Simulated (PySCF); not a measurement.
## Computed structure and properties of ThO2(H2O)5

System: ThO2(H2O)5 (singlet; a saddle point, relaxed within its symmetry); start: displaced along the imaginary mode (C5h). Method: PySCF 2.14.0, RKS BP86, Th Stuttgart RSC 1997 with ECP60, O def2-SVP, H def2-SVP; non-relativistic Hamiltonian with scalar-relativistic core potentials where named; density fitting; no spin-orbit coupling.

Input of the relaxation:

```python
mol = gto.M(atom='''
Th     0.00000     0.00000     0.00000
O      0.00000    -0.00000     1.99546
O     -0.00000     0.00000    -1.99546
O      2.67965    -0.03821    -0.00000
H      3.25255     0.25003     0.78725
H      3.25255     0.25003    -0.78725
O      0.86440     2.53669     0.00000
H      0.76730     3.17063     0.78725
H      0.76730     3.17063    -0.78725
O     -2.14542     1.60598     0.00000
H     -2.77834     1.70952     0.78725
H     -2.77834     1.70952    -0.78725
O     -2.19034    -1.54414    -0.00000
H     -2.48441    -2.11408     0.78725
H     -2.48441    -2.11408    -0.78725
O      0.79171    -2.56031    -0.00000
H      1.24289    -3.01610     0.78725
H      1.24289    -3.01610    -0.78725''',
    basis={'Th': 'Stuttgart RSC 1997', 'O': 'def2-SVP', 'H': 'def2-SVP'},
    ecp={'Th': 'Stuttgart RSC 1997'},
    charge=0, spin=0)
mf = dft.RKS(mol, xc='B88,P86')
mf.grids.atom_grid = (50, 194)  # f atoms: unpruned, at least (60, 302)
mf = mf.density_fit()  # fitting sets: Th AutoAux, O def2-universal-JKFIT, H def2-universal-JKFIT
mf.conv_tol = 1e-08; mf.max_cycle = 55
mf.kernel(dm0)  # dm0: converged density of the start geometry
# quasi-Newton relaxation in Cartesian coordinates to a largest gradient under 0.00045 Eh/bohr, steps kept in the point group
```

Run from Python with OMP_NUM_THREADS=4; the lines above give its settings. Where DIIS fails, smearing, a level shift and second-order steps follow.
It took 4 min on 4 threads of Arm Neoverse V1 (shared host), from the converged density of the start.

Course of the relaxation:

| step | energy above end (eV) | largest force component within the symmetry (eV/Å) |
| --- | --- | --- |
| 0 | 0.6765 | 2.502 |
| 1 | 0.2731 | 0.265 |
| 2 | 0.2298 | 0.196 |
| 3 | 0.1277 | 0.758 |
| 4 | 0.0774 | 0.192 |
| 5 | 0.0289 | 0.307 |
| 6 | 0.0122 | 0.044 |
| 7 | 0.0035 | 0.096 |
| 8 | 0.0015 | 0.089 |
| 9 | 0.0009 | 0.059 |
| 10 | 0.0001 | 0.016 |
| 11 | 0.0000 | 0.004 |

Relaxed geometry (C5h):

```xyz
18

Th    0.0000    0.0000    0.0000
O     0.0000    0.0000    1.9904
O     0.0000    0.0000   -1.9904
O     2.7128   -0.2177    0.0000
H     2.9939    0.3045    0.7776
H     2.9939    0.3045   -0.7776
O     1.0454    2.5128    0.0000
H     0.6355    2.9415    0.7776
H     0.6355    2.9415   -0.7776
O    -2.0667    1.7707    0.0000
H    -2.6011    1.5134    0.7776
H    -2.6011    1.5134   -0.7776
O    -2.3227   -1.4184    0.0000
H    -2.2431   -2.0061    0.7776
H    -2.2431   -2.0061   -0.7776
O     0.6312   -2.6473    0.0000
H     1.2148   -2.7533    0.7776
H     1.2148   -2.7533   -0.7776
```

```csv
contact,Å
Th1–O2 (O),1.990
Th1–O3 (O),1.990
Th1–O4 (H2O),2.722
Th1–O7 (H2O),2.722
Th1–O10 (H2O),2.722
Th1–O13 (H2O),2.722
Th1–O16 (H2O),2.722
```

On the finer grid (75, 302):

* HOMO: -2.74 eV
* LUMO: -1.31 eV
* Dipole about the centre of mass: 0.00 D
* Set of Mulliken populations of Th1 outside the core potential: s 4.24, p 12.56, d 11.90, f 1.65
* D3(BJ) dispersion energy (not in the energies): -0.725 eV

```tsv
atom	Mulliken (e)	Löwdin (e)	spin (e)
Th1	-0.36	-1.95	0.00
O2	-0.42	-0.02	0.00
O3	-0.42	-0.02	0.00
O4	-0.18	0.12	0.00
H5	0.21	0.14	0.00
H6	0.21	0.14	0.00
O7	-0.18	0.12	0.00
H8	0.21	0.14	0.00
H9	0.21	0.14	0.00
O10	-0.18	0.12	0.00
H11	0.21	0.14	0.00
H12	0.21	0.14	0.00
O13	-0.18	0.12	0.00
H14	0.21	0.14	0.00
H15	0.21	0.14	0.00
O16	-0.18	0.12	0.00
H17	0.21	0.14	0.00
H18	0.21	0.14	0.00
```

On the grid (50, 194), as all that follows. Harmonic modes: 7 unstable, so a saddle point once the symmetry is let go (counted below −25 cm⁻¹); lowest -124 cm⁻¹ (negative: unstable), highest 3762 cm⁻¹, zero-point energy 3.290 eV.

Rigid scan of O along the line from its metal:

(distance to O2 (Å), energy (eV)): (1.69, 1.696), (1.79, 0.647), (1.89, 0.140), (1.99, 0.000), (2.09, 0.108), (2.19, 0.379), (2.29, 0.753), (2.44, 1.420)

Taking off one H2O (charge 0, singlet; the rest: singlet) in vacuum, both parts rigid, costs 0.95 eV; the small basis without counterpoise inflates it.

Rigid scan of H2O along the line from its metal:

distance to O4 (Å), energy (eV) and a bar:
```
     2.42      0.210 ##########
     2.52      0.080 ####
     2.62      0.017 #
     2.72      0.000 
     2.82      0.012 #
     2.92      0.044 ##
     3.12      0.133 #######
     3.42      0.283 ##############
     3.82      0.451 ######################
     4.32      0.605 ##############################
```

One start shape was tried, so this needn't be the lowest isomer.
